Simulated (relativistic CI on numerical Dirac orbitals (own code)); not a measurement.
## No3+: 5f valence photoemission

Computed with this model: Dirac-Coulomb-Breit CI, orbitals from a KLI potential per configuration, QED by a radiative potential, multiplet model of photoemission in the sudden approximation, unscaled Slater integrals; configurations [Rn] 5f13 → [Rn] 5f12; 300 K; Lorentzian 0.2 eV and Gaussian 0.3 eV FWHM. Energies are those of the free ion, without screening or charge transfer. The energies are binding energies and can lie tens of eV above those of solids. S is read from ⟨S²⟩ = S(S + 1).

Field parameters in Wybourne normalisation; cubic f-shell fields have B⁴₄ = √(5/14) B⁴₀ and B⁶₄ = −√(7/2) B⁶₀. The field is a parameter set, without covalency.

free ion: ground-state S = 0.50, centroid 41.70 eV. Peaks (eV, height): 39.5 (100), 40.1 (73), 41.7 (78), 42.3 (58), 44.1 (23), 44.7 (55).

D3d, B20 = 4050, B40 = -4460, B43 = 4810, B60 = -390, B63 = -1910, B66 = 1820 cm⁻¹: ground-state S = 0.50, centroid 41.71 eV. Peaks (eV, height): 39.5 (100), 40.1 (67), 41.7 (73), 42.4 (55), 44.7 (52).

D3d, B20 = 3050, B40 = -4020, B43 = 4070, B60 = -500, B63 = 1650, B66 = -1520 cm⁻¹: ground-state S = 0.50, centroid 41.71 eV. Peaks (eV, height): 39.6 (100), 40.1 (64), 41.8 (74), 42.4 (54), 44.7 (50).

Oh, B40 = 6720, B60 = 2230 cm⁻¹: ground-state S = 0.50, centroid 41.71 eV. Peaks (eV, height): 39.6 (100), 40.1 (53), 41.9 (63), 42.4 (47), 44.8 (38).

D4h, B20 = -3050, B40 = 2030, B44 = -600, B60 = -1000, B64 = 1080 cm⁻¹: ground-state S = 0.50, centroid 41.71 eV. Peaks (eV, height): 39.6 (100), 40.2 (63), 41.8 (72), 42.4 (52), 44.6 (46).

D3h, B20 = 2990, B40 = 270, B60 = -1750, B66 = 210 cm⁻¹: ground-state S = 0.50, centroid 41.70 eV. Peaks (eV, height): 39.5 (100), 40.1 (72), 41.7 (77), 42.4 (57), 44.7 (55).

Strongest unbroadened transitions for D3h, B20 = 2990, B40 = 270, B60 = -1750, B66 = 210 cm⁻¹:

```csv
Energy (eV),Relative strength
39.45,31.3
39.47,48.1
39.48,37.4
39.52,70.1
39.56,57.2
39.58,34.2
39.60,49.4
40.13,100.0
40.15,29.4
40.16,75.8
41.65,43.8
41.68,36.6
41.71,51.7
42.32,31.8
42.33,35.2
42.50,33.3
44.66,54.3
44.69,46.2
```
